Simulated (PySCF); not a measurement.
The PySCF input:
```python
from pyscf import gto, scf, dft

mol = gto.Mole()
mol.atom = '''
    Cl    1.20674924    1.07421644    0.03146470
    C     0.85120274   -0.59625173    0.54257571
    C    -0.55097115   -1.02765144    0.19209684
    C    -1.70429063   -0.07395020    0.24984285
    C    -1.21713297   -0.58245756   -1.07323210
    H     1.00793029   -0.62900235    1.62263073
    H     1.58737169   -1.23383780    0.04892171
    H    -0.73443181   -2.04637574    0.51608041
    H    -2.64813837   -0.43420188    0.62920304
    H    -1.49544638    0.95416841    0.50097873
    H    -0.68155330    0.10460640   -1.70947932
    H    -1.82331710   -1.29517100   -1.61093496
'''
mol.basis = 'def2-svpd'
mol.verbose = 4
mol.max_memory = 1800
mol.build()

mf = dft.RKS(mol)
mf.xc = 'pbe0'
mf = mf.density_fit(auxbasis='def2-universal-jkfit')
mf.kernel()
```

Q: Give the dipole moment at the level DF-PBE0/def2-SVPD (PySCF).

A: 1.98 D

Q: Estimate the HOMO-LUMO gap that DF-PBE0/def2-SVPD returns for this input.

A: 8.67 eV

Q: What total energy does DF-PBE0/def2-SVPD give?

A: -616.227522 Ha

Q: What is the computed Mulliken (on the basis functions themselves) charges in atom order (DF-PBE0/def2-SVPD)?

A: Cl1 -0.43, C2 0.35, C3 -0.18, C4 0.56, C5 0.56, H6 0.16, H7 0.16, H8 -0.39, H9 -0.17, H10 -0.23, H11 -0.23, H12 -0.17. The positive ring carbons and negative ring hydrogens are an artefact of Mulliken analysis with diffuse basis functions, not the real C–H polarity.

Q: Estimate the nuclear repulsion energy that DF-PBE0/def2-SVPD returns for this input.

A: 221.7755 Eh

Q: Give the number of basis functions at the level DF-PBE0/def2-SVPD.

A: 163

Q: Roughly what does it cost on one core?

A: very roughly 13 core-seconds.
